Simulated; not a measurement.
Reactions of C$_{2}$H$_{6}$BFO, SMILES `COB(C)F`.

Program: an electronic-structure code. Geometries: PBE0-D4/def2-TZVP. ΔE: electronic, gas phase. CBS: MP2 limit from def2 TZ/QZ plus the TZ coupled-cluster correction, frozen cores. This one scheme is used for every species. Each species was taken in one conformer, which may not be the lowest.

Order these by ΔE at CCSD(T)/CBS, lowest first. (An estimate is asked.)
A. `COB(C)F` + NH₃ → `COB(C)N` + H–F
B. `COB(C)F` + CH₃OH → `COB(C)OC` + H–F
C. `COB(C)F` + H₂ → `COBF` + CH₄
D. `COB(C)F` + `SC1=C[SiH2]1` → `COB(C)S` + `FC1=C[SiH2]1`
E. `COB(C)F` + `N#C[Si](F)(Cl)Cl` → `COB(F)Cl` + `C[Si](F)(Cl)C#N`
F. `COB(C)F` + `BC` → `BCB(C)F` + CH₃OH
G. `COB(C)F` + `CB(O)S` → `COBF` + `CCB(O)S`
H. `COB(C)F` + CH₃OH → `COB(F)OC` + CH₄

H (-126.8 kJ/mol), C (-21.9 kJ/mol), E (-1.3 kJ/mol), B (+7.8 kJ/mol), A (+39.2 kJ/mol), G (+54.3 kJ/mol), F (+121.6 kJ/mol), D (+135.2 kJ/mol).

Largest T1 diagnostic: 0.014, for `FC1=C[SiH2]1`.

Wall times of runs on species here: PBE0-D4/def2-TZVP vibrational analysis (17 runs), 0.15 s to 4.1 min each. They ran on 2 to 4 threads of various AMD EPYC, Arm Neoverse and Intel Xeon processors (where recorded), plus one NVIDIA H100 GPU for one of the runs. Some shared hosts and GPUs; development build.
